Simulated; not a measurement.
Born–Oppenheimer molecular dynamics of CH$_{7}$AlF$_{3}$N (13 atoms, charge 0, multiplicity 1). It starts from a rough guess of a transition structure, not a stationary point.

These are results of UKS PBE0-D4/STO-3G, not measurements.

```
ensemble                      : NVE (velocity Verlet)
time step                     : 0.5 fs
steps asked                   : 150
starting velocities drawn for : 100 K
seed                          : 539512
```

Frames 1 fs apart, positions in Å, forces in eV/Å.

Velocities at 30.0 fs (Å/ps):

```
Al -7.87 -9.32 -3.65
C -2.34 3.49 -1.37
F 5.10 5.64 7.46
F 7.30 6.61 -2.67
H -50.46 8.49 -21.77
F -1.56 -5.83 -0.02
H 51.01 -2.20 27.88
N 1.29 5.27 1.19
H -32.92 10.19 -0.75
H -5.53 -17.57 -2.85
H 4.79 -23.32 -6.15
H 28.26 15.63 -22.00
H 21.24 22.50 33.10
```

```xyz
13
Properties=species:S:1:pos:R:3:forces:R:3 time_fs=30.0 energy_less_start_eV=-1.010 T=808
Al -1.353 0.454 -0.516 -4.98 -0.12 -1.46
C -0.471 -1.054 -0.487 1.83 -3.76 1.21
F -1.631 0.744 -2.050 -0.60 1.14 -2.28
F -2.636 0.491 0.450 -1.08 0.24 0.97
H 0.396 1.363 0.357 1.83 -0.39 0.84
F -0.486 1.729 0.004 1.05 3.70 0.78
H 1.207 -0.422 0.704 0.89 3.02 0.30
N 1.483 0.672 0.790 0.81 -2.61 0.40
H -1.010 -1.894 -0.934 0.19 0.18 -0.21
H 0.484 -0.947 -0.967 0.76 -0.61 -0.46
H -0.329 -1.348 0.550 0.51 -0.60 0.34
H 2.358 0.788 0.155 -1.14 -0.10 1.33
H 1.762 0.816 1.831 -0.07 -0.09 -1.74
13
Properties=species:S:1:pos:R:3:forces:R:3 time_fs=31.0 energy_less_start_eV=-0.853 T=700
Al -1.362 0.444 -0.520 -4.45 0.09 -1.19
C -0.473 -1.052 -0.488 1.75 -4.32 1.35
F -1.625 0.750 -2.043 -0.69 1.23 -2.69
F -2.629 0.498 0.448 -1.45 0.24 1.23
H 0.356 1.369 0.340 3.48 -1.03 1.52
F -0.487 1.724 0.004 -0.63 4.17 0.08
H 1.262 -0.410 0.733 0.57 2.39 0.16
N 1.485 0.676 0.792 2.04 -1.72 0.86
H -1.042 -1.882 -0.935 0.41 0.38 -0.14
H 0.482 -0.967 -0.973 0.72 -0.58 -0.50
H -0.322 -1.374 0.545 0.44 -0.43 0.11
H 2.380 0.803 0.141 -1.87 -0.20 1.89
H 1.783 0.838 1.855 -0.33 -0.22 -2.68
13
Properties=species:S:1:pos:R:3:forces:R:3 time_fs=32.0 energy_less_start_eV=-0.946 T=765
Al -1.372 0.435 -0.524 -3.66 0.34 -0.87
C -0.473 -1.054 -0.488 1.99 -4.59 1.41
F -1.621 0.756 -2.038 -0.77 1.28 -3.09
F -2.622 0.505 0.446 -1.86 0.24 1.50
H 0.349 1.365 0.337 3.57 -1.12 1.56
F -0.489 1.722 0.004 -0.96 4.00 -0.08
H 1.323 -0.376 0.764 0.05 0.82 -0.03
N 1.488 0.680 0.794 2.77 -0.25 1.12
H -1.070 -1.867 -0.939 0.54 0.40 -0.11
H 0.487 -0.993 -0.982 0.39 -0.53 -0.38
H -0.310 -1.404 0.541 0.33 -0.24 -0.14
H 2.385 0.816 0.144 -1.94 -0.16 1.85
H 1.800 0.858 1.853 -0.45 -0.18 -2.74
13
Properties=species:S:1:pos:R:3:forces:R:3 time_fs=33.0 energy_less_start_eV=-1.211 T=947
Al -1.384 0.426 -0.529 -2.65 0.60 -0.51
C -0.472 -1.059 -0.487 2.38 -4.55 1.33
F -1.617 0.763 -2.034 -0.84 1.31 -3.44
F -2.617 0.512 0.445 -2.27 0.22 1.77
H 0.375 1.351 0.349 1.89 -0.56 0.89
F -0.491 1.721 0.004 0.28 3.09 0.37
H 1.383 -0.335 0.794 -0.53 -1.42 -0.20
N 1.493 0.683 0.796 2.81 1.49 1.12
H -1.093 -1.849 -0.943 0.56 0.22 -0.13
H 0.495 -1.024 -0.996 -0.09 -0.44 -0.18
H -0.296 -1.437 0.536 0.22 -0.09 -0.32
H 2.370 0.827 0.164 -1.36 0.04 1.23
H 1.813 0.876 1.825 -0.41 0.07 -1.93
13
Properties=species:S:1:pos:R:3:forces:R:3 time_fs=34.0 energy_less_start_eV=-1.343 T=1039
Al -1.396 0.417 -0.533 -1.51 0.83 -0.18
C -0.468 -1.068 -0.484 2.71 -4.23 1.12
F -1.613 0.771 -2.032 -0.89 1.31 -3.72
F -2.613 0.519 0.445 -2.67 0.20 2.04
H 0.419 1.332 0.369 -0.21 0.14 0.05
F -0.493 1.722 0.005 1.77 2.02 0.92
H 1.439 -0.306 0.823 -0.91 -3.10 -0.28
N 1.500 0.687 0.800 1.81 2.29 0.77
H -1.110 -1.828 -0.948 0.47 -0.09 -0.17
H 0.503 -1.059 -1.011 -0.51 -0.30 0.03
H -0.279 -1.470 0.528 0.10 0.00 -0.35
H 2.344 0.840 0.196 -0.05 0.39 -0.01
H 1.823 0.895 1.780 -0.12 0.54 -0.20
13
Properties=species:S:1:pos:R:3:forces:R:3 time_fs=35.0 energy_less_start_eV=-1.272 T=992
Al -1.409 0.408 -0.538 -0.35 0.97 0.10
C -0.463 -1.080 -0.481 2.77 -3.70 0.81
F -1.610 0.780 -2.032 -0.92 1.29 -3.90
F -2.610 0.526 0.445 -3.02 0.17 2.27
H 0.461 1.314 0.390 -1.78 0.63 -0.59
F -0.494 1.723 0.006 2.65 1.17 1.23
H 1.486 -0.306 0.848 -1.01 -2.78 -0.31
N 1.508 0.693 0.804 0.02 0.90 0.23
H -1.123 -1.809 -0.955 0.34 -0.42 -0.21
H 0.506 -1.097 -1.026 -0.73 -0.14 0.15
H -0.262 -1.504 0.517 0.01 0.01 -0.23
H 2.317 0.856 0.227 1.66 0.79 -1.58
H 1.831 0.919 1.733 0.36 1.11 2.04
13
Properties=species:S:1:pos:R:3:forces:R:3 time_fs=36.0 energy_less_start_eV=-1.207 T=949
Al -1.423 0.400 -0.543 0.71 0.97 0.29
C -0.455 -1.095 -0.477 2.45 -3.07 0.43
F -1.607 0.789 -2.033 -0.92 1.24 -3.94
F -2.609 0.533 0.448 -3.27 0.17 2.44
H 0.486 1.302 0.406 -2.61 0.88 -0.95
F -0.494 1.726 0.007 2.90 0.57 1.29
H 1.524 -0.332 0.871 -0.94 -0.85 -0.37
N 1.516 0.699 0.808 -1.04 -1.58 -0.05
H -1.133 -1.793 -0.964 0.23 -0.68 -0.19
H 0.502 -1.136 -1.040 -0.69 0.03 0.16
H -0.244 -1.537 0.504 -0.06 -0.06 0.00
H 2.306 0.879 0.244 2.60 0.95 -2.53
H 1.843 0.954 1.705 0.64 1.43 3.40
13
Properties=species:S:1:pos:R:3:forces:R:3 time_fs=37.0 energy_less_start_eV=-1.370 T=1062
Al -1.436 0.392 -0.548 1.58 0.81 0.37
C -0.446 -1.113 -0.473 1.75 -2.45 0.03
F -1.604 0.799 -2.037 -0.89 1.18 -3.83
F -2.609 0.540 0.451 -3.39 0.17 2.54
H 0.487 1.298 0.412 -2.71 0.89 -1.02
F -0.492 1.729 0.009 2.71 0.21 1.20
H 1.553 -0.366 0.891 -0.78 1.10 -0.40
N 1.524 0.704 0.812 -0.09 -2.79 0.28
H -1.140 -1.784 -0.975 0.20 -0.80 -0.07
H 0.492 -1.175 -1.052 -0.40 0.18 0.06
H -0.227 -1.571 0.491 -0.11 -0.16 0.27
H 2.318 0.911 0.237 1.80 0.62 -2.06
H 1.861 1.002 1.708 0.32 1.04 2.64
13
Properties=species:S:1:pos:R:3:forces:R:3 time_fs=38.0 energy_less_start_eV=-1.602 T=1222
Al -1.448 0.384 -0.553 2.20 0.53 0.35
C -0.434 -1.132 -0.469 0.77 -1.89 -0.30
F -1.602 0.809 -2.043 -0.83 1.10 -3.57
F -2.611 0.548 0.455 -3.38 0.19 2.54
H 0.463 1.302 0.409 -2.08 0.66 -0.81
F -0.489 1.731 0.012 2.14 0.07 0.95
H 1.574 -0.390 0.906 -0.55 2.22 -0.36
N 1.531 0.707 0.817 1.85 -2.16 0.82
H -1.146 -1.782 -0.986 0.26 -0.80 0.13
H 0.478 -1.213 -1.063 0.05 0.29 -0.12
H -0.211 -1.606 0.480 -0.14 -0.23 0.46
H 2.348 0.949 0.211 0.05 -0.07 -0.67
H 1.881 1.059 1.736 -0.34 0.09 0.60
13
Properties=species:S:1:pos:R:3:forces:R:3 time_fs=39.0 energy_less_start_eV=-1.669 T=1269
Al -1.460 0.377 -0.557 2.59 0.20 0.26
C -0.423 -1.153 -0.465 -0.22 -1.44 -0.50
F -1.601 0.820 -2.050 -0.76 0.99 -3.19
F -2.615 0.555 0.461 -3.23 0.21 2.44
H 0.419 1.312 0.398 -0.75 0.18 -0.31
F -0.485 1.734 0.015 1.05 0.22 0.49
H 1.590 -0.394 0.918 -0.28 2.42 -0.27
N 1.540 0.709 0.821 3.17 -0.57 1.09
H -1.149 -1.788 -0.997 0.36 -0.71 0.35
H 0.464 -1.247 -1.076 0.49 0.37 -0.29
H -0.196 -1.644 0.474 -0.16 -0.22 0.49
H 2.377 0.987 0.179 -1.40 -0.74 0.64
H 1.898 1.117 1.770 -0.85 -0.90 -1.21
13
Properties=species:S:1:pos:R:3:forces:R:3 time_fs=40.0 energy_less_start_eV=-1.600 T=1222
Al -1.470 0.369 -0.561 2.77 -0.09 0.15
C -0.411 -1.176 -0.461 -0.96 -1.11 -0.59
F -1.600 0.832 -2.059 -0.68 0.86 -2.72
F -2.620 0.563 0.468 -2.97 0.21 2.24
H 0.368 1.324 0.384 1.18 -0.57 0.47
F -0.480 1.737 0.018 -0.65 0.71 -0.25
H 1.603 -0.374 0.928 -0.01 1.78 -0.11
N 1.550 0.711 0.827 3.47 1.28 1.00
H -1.149 -1.800 -1.003 0.43 -0.62 0.54
H 0.455 -1.278 -1.092 0.76 0.42 -0.32
H -0.183 -1.683 0.472 -0.18 -0.10 0.35
H 2.394 1.017 0.152 -2.12 -1.19 1.44
H 1.907 1.167 1.792 -1.05 -1.59 -2.19
13
Properties=species:S:1:pos:R:3:forces:R:3 time_fs=41.0 energy_less_start_eV=-1.546 T=1187
Al -1.480 0.362 -0.566 2.82 -0.24 0.07
C -0.401 -1.199 -0.458 -1.31 -0.87 -0.69
F -1.599 0.844 -2.070 -0.60 0.70 -2.20
F -2.627 0.570 0.477 -2.62 0.18 1.95
H 0.329 1.331 0.375 3.06 -1.37 1.27
F -0.476 1.741 0.022 -2.42 1.28 -1.04
H 1.617 -0.338 0.936 0.20 0.42 0.08
N 1.564 0.713 0.833 3.02 3.11 0.68
H -1.144 -1.819 -1.005 0.45 -0.56 0.63
H 0.454 -1.305 -1.110 0.74 0.47 -0.16
H -0.171 -1.724 0.473 -0.18 0.09 0.10
H 2.392 1.036 0.139 -2.16 -1.35 1.68
H 1.907 1.202 1.794 -0.99 -1.87 -2.37
```

Of the whole run (75 fs, mean temperature of the second half 1040 K): The conserved energy stayed within 0.81 meV per atom of its start (net change -0.6 meV per atom), so the integration is sound. The system heated up, since it started high on the potential surface and ran downhill. A run of 0.075 ps of so small a system gives no equilibrium averages. The orbitals stay closed-shell, which can raise the energy where a bond breaks towards radicals; this wasn't checked here. Limits of this set-up: minimal basis.

Run time: 10 min on 1 thread of Intel(R) Xeon(R) Platinum 8488C (Sapphire Rapids) (shared host), peak memory 0.19 GiB.
